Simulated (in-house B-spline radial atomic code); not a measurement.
Ionisation energies along the 63-electron series, configuration 1s2 2s2 2p6 3s2 3p6 3d10 4s2 4p6 4d10 4f14 5s2 5p1/2(1), as differences of self-consistent energies. Dirac energy differences include first-order Breit, QED and recoil terms. NIST's values go from ground level to ground level; the uncertainty of those that are theory runs from under 0.1 % in few-electron ions to several per cent in heavy many-electron ones. Computed with a B-spline radial code for spherical atoms: Dirac-Hartree-Fock, jj configuration that fills j = l - 1/2 first, finite nuclei.

For ions that NIST doesn't list, the configuration is carried over from the isoelectronic series.

```tsv
ion	configuration after	ionisation energy (eV)	IE/(q+1)² (eV)	-ε less Coulomb ΔSCF (eV)	Breit and QED recoil part (eV)	tabulated value (eV)	tabulated kind	computed minus tabulated (eV)
Lr40+	[Kr] 4d10 4f14 5s2	1635.7	0.97306	0.5747	-3.3352	1620	tabulated theory	15.7
Rf41+	[Kr] 4d10 4f14 5s2	1707.9	0.96821	0.58407	-3.5432	-	-	-
Db42+	[Kr] 4d10 4f14 5s2	1781.9	0.96373	0.59383	-3.7617	-	-	-
Sg43+	[Kr] 4d10 4f14 5s2	1857.8	0.95961	0.60398	-3.9912	-	-	-
Bh44+	[Kr] 4d10 4f14 5s2	1935.6	0.95584	0.61454	-4.2322	-	-	-
Hs45+	[Kr] 4d10 4f14 5s2	?	?	?	?	-	-	-
Mt46+	[Kr] 4d10 4f14 5s2	2097.0	0.9493	0.63701	-4.7505	-	-	-
Ds47+	[Kr] 4d10 4f14 5s2	2180.7	0.9465	0.64896	-5.029	-	-	-
Rg48+	[Kr] 4d10 4f14 5s2	2266.5	0.944	0.66144	-5.321	-	-	-
Cn49+	[Kr] 4d10 4f14 5s2	?	?	?	?	-	-	-
Fl51+	[Kr] 4d10 4f14 5s2	2537.0	0.93825	0.70227	-6.282	-	-	-
Mc52+	[Kr] 4d10 4f14 5s2	2631.8	0.9369	0.71716	-6.6322	-	-	-
Lv53+	[Kr] 4d10 4f14 5s2	2728.9	0.93583	0.73273	-6.9979	-	-	-
Ts54+	[Kr] 4d10 4f14 5s2	?	?	?	?	-	-	-
Og55+	[Kr] 4d10 4f14 5s2	2930.6	0.9345	0.76617	-7.7772	-	-	-
```

Fill in the row of Hs45+.

ionisation energy (eV): 2015.3; IE/(q+1)² (eV): 0.95241; -ε less Coulomb ΔSCF (eV): 0.62556; Breit and QED recoil part (eV): -4.4852.

Fill in the row of Cn49+.

ionisation energy (eV): 2354.5; IE/(q+1)² (eV): 0.9418; -ε less Coulomb ΔSCF (eV): 0.67446; Breit and QED recoil part (eV): -5.6268.

Fill in the row of Ts54+.

ionisation energy (eV): 2828.5; IE/(q+1)² (eV): 0.93503; -ε less Coulomb ΔSCF (eV): 0.74905; Breit and QED recoil part (eV): -7.3795.

Cost: 30 timed runs behind this took 0.59 to 2.1 s of wall time each (median 0.86 s), on one thread (processor not recorded).
